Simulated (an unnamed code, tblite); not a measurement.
Forces on BC₃ at its PBE-D4/def2-TZVP geometry. The state is a doublet with charge 0.

The xTB rows come from tblite. Another isomer (quartet) lies 1.32 eV lower at PBE0-D4/def2-TZVP; other spin states weren't run for this one.

GFN1-xTB (tblite), largest force 1.54 eV/Å:

```xyz
4
positions Å, forces eV/Å
B    -1.688    0.297    0.314    0.530   -0.107   -0.122
C     1.188    0.098    0.423   -1.218   -0.316   -0.883
C     0.731   -0.435   -0.793    0.396    0.178    0.446
C    -0.231    0.040    0.056    0.292    0.246    0.558
```

GFN2-xTB (tblite), largest force 3.12 eV/Å:

```
B 2.452 -0.385 -0.326
C -0.569 0.147 0.218
C 0.857 -0.601 -1.129
C -2.741 0.839 1.237
```

PBE-D4/def2-TZVP (unnamed code), largest force 0.02 eV/Å:

```
B 0.000 -0.001 0.012
C -0.002 -0.002 0.005
C 0.008 -0.003 0.003
C -0.005 0.006 -0.020
```

Cost: 3 timed runs behind this (inputs of 4 atoms) took up to 3.4 s of wall time each, on 1 to 4 threads of Arm Neoverse V1. The hosts were shared, so the times are rough. The unnamed code was a development build.
